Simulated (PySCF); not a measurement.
C6H13O, SMILES C[C](C)CC(C)O, multiplicity 2.

Geometry: B3LYP-D3(BJ)/def2-SVP. The isomer is the one that the SMILES or the coordinates give; other isomers of the formula were not compared. The values are those of a single conformer.

Two levels are set side by side: PBE/def2-TZVP (PySCF) and ωB97X/def2-TZVP (PySCF). Same geometry, gas phase. Differences are taken from unrounded values.

| quantity | ωB97X | PBE | PBE minus ωB97X |
|---|---|---|---|
| α-spin orbital gap (eV) | 9.92 | 3.61 | -6.31 |
| β-spin orbital gap (eV) | 11.73 | 4.33 | -7.40 |
| dipole moment (D) | 1.53 | 1.39 | -0.14 |

Rough cost on one machine, each run with all the roots and properties that it gave: ωB97X against PBE within a factor of 2.
